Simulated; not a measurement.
Ligand-field states of [Mn(H2O)(CN)5]- (C5H2MnN5O⁻) at its PBE-D4/def2-SVP geometry (relaxed as a quartet).

Cartesian coordinates in Å:
```
Mn 0.047 0.253 -0.083
O -0.889 -1.681 -0.216
H -1.248 -1.730 0.699
H -0.077 -2.235 -0.182
C 0.948 1.909 0.166
N 1.513 2.934 0.329
C -1.683 1.128 -0.421
N -2.748 1.600 -0.617
C 1.692 -0.822 0.267
N 2.548 -1.616 0.446
C 0.445 0.211 -2.010
N 0.668 0.131 -3.167
C -0.426 0.093 1.850
N -0.791 -0.174 2.941
```

CASSCF(3,5) on the Mn 3d shell in def2-SVP, averaged with equal weights over 10 quartets and 12 doublets, then SC-NEVPT2; no spin–orbit coupling. The space holds no ligand orbitals and no second d shell, so covalent complexes are described poorly. NEVPT2 shifts the excited states by 0.2 to 1.6 eV; shifts past about 1.5 eV mark a space that is too small, and such energies aren't to be trusted.

Problem. Estimate the states' energies above the lowest.

Solution. 
```csv
state,CASSCF (cm⁻¹),NEVPT2 (cm⁻¹)
quartet 1,0,0
quartet 2,28069,38080
quartet 3,28219,38302
quartet 4,35090,43253
quartet 5,36858,47521
quartet 6,45737,54070
quartet 7,45948,54311
quartet 8,71884,84278
quartet 9,71930,84451
quartet 10,72483,85054
doublet 1,20646,18863
doublet 2,20938,18920
doublet 3,21474,19371
doublet 4,21495,19406
doublet 5,21620,19450
doublet 6,32198,29959
doublet 7,32572,29947
doublet 8,32691,30041
doublet 9,43695,51592
doublet 10,43877,51862
doublet 11,45750,53958
doublet 12,47274,54933
```
The lowest NEVPT2 state is a quartet. Run time 2.2 min (2 threads of AMD EPYC 7R13 on a shared host), peak host memory 1.7 GiB.
